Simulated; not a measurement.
Results of a calculation; reference values are marked as such.
The erbium ion Er2+, 66 electrons, occupied as [Xe] 4f12.

Level of theory: scalar-relativistic Kohn-Sham, BLYP, spin-polarised, spherical densities, point nucleus; open shells are filled with parallel spins first (spin-orbit coupling, left out, can overturn this in heavy ions) (a radial shooting solver on a logarithmic mesh with Libxc functionals).

Energy parts (hartree):
| part | energy |
|---|---|
| total | -13086.5835 |
| kinetic | 14190.5728 |
| electron-nucleus | -32083.7729 |
| Hartree | 5084.8218 |
| exchange-correlation | -278.2053 |

Orbitals (lengths in bohr, moments of r in powers of bohr):
orbital  occ.  eigenvalue (hartree)      <r^2>
1s up       1             -2109.332  0.0005677
1s down     1             -2109.332  0.0005677
2s up       1             -354.7928   0.008832
2s down     1             -354.7920   0.008832
2p up       3             -313.8490   0.007186
2p down     3             -313.8485   0.007186
3s up       1             -79.90215    0.05804
3s down     1             -79.87119    0.05801
3p up       3             -67.45086    0.05844
3p down     3             -67.41995    0.05840
3d up       5             -51.86824    0.04875
3d down     5             -51.84458    0.04871
4s up       1             -16.19966     0.2915
4s down     1             -16.13316     0.2916
4p up       3             -12.10530     0.3307
4p down     3             -12.03997     0.3309
4d up       5              -6.62440     0.3958
4d down     5              -6.56054     0.3964
4f up       7              -0.66219     0.9020
4f down     5              -0.60719     0.9551
5s up       1              -2.44709      1.758
5s down     1              -2.41679      1.774
5p up       3              -1.50360      2.508
5p down     3              -1.48204      2.540
5d up       0              -0.50174      7.141
5d down     0              -0.49488      7.310
6s up       0              -0.55894      12.15
6s down     0              -0.55561      12.26
6p up       0              -0.38963      18.62
6p down     0              -0.38730      18.80

The highest occupied level is 4f down at -16.522 eV. The density falls to 0.001 e/bohr^3 at r = 3.36 bohr. For comparison, the ionisation energy in NIST's Atomic Spectra Database is 22.70 eV (semi-empirical). In exact Kohn-Sham theory the highest level is minus the ionisation energy, but local and semilocal functionals leave it too shallow, through self-interaction and a potential that decays too fast; potentials with the right tail come closer.

Run time: the run behind this took 0.34 s of wall time on one thread (processor not recorded).
